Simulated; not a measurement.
Results of a calculation; reference values are marked as such.
Neutral ruthenium, configuration [Kr] 4d7 5s1. Code: a radial shooting solver on a logarithmic mesh with Libxc functionals. Model: Dirac Kohn-Sham, revPBE, spin-unpolarised, spherical densities, finite nucleus; open shells fill j = l - 1/2 first; Fermi nuclear charge, rms radius 4.4809 fm.

Normalised radial functions P(r) = r R(r) (large component), r in bohr:

r,5s1/2
0.002478,0.0232
0.003386,0.0299
0.004588,0.0376
0.006268,0.0465
0.008564,0.0556
0.0117,0.0633
0.01586,0.0665
0.02166,0.0613
0.02959,0.0423
0.04043,0.0062
0.05523,-0.0441
0.07485,-0.0919
0.1023,-0.1093
0.1397,-0.0622
0.1909,0.0484
0.2587,0.1515
0.3534,0.1431
0.4828,-0.0231
0.6595,-0.2230
0.8939,-0.2468
1.221,-0.0139
1.668,0.3280
2.279,0.5599
3.089,0.5830
4.22,0.4345
5.765,0.2356
7.876,0.0889
10.67,0.0212
14.58,0.0026
19.92,0.0001

5s1/2: eigenvalue -4.130 eV, 4 radial nodes at r = 0.0422, 0.169, 0.467, 1.24 bohr, <r> = 3.41 bohr, 90 % of the charge inside 5.21 bohr.

The run behind this took 0.12 s on one thread of Arm Neoverse V2. The host was shared with other jobs.
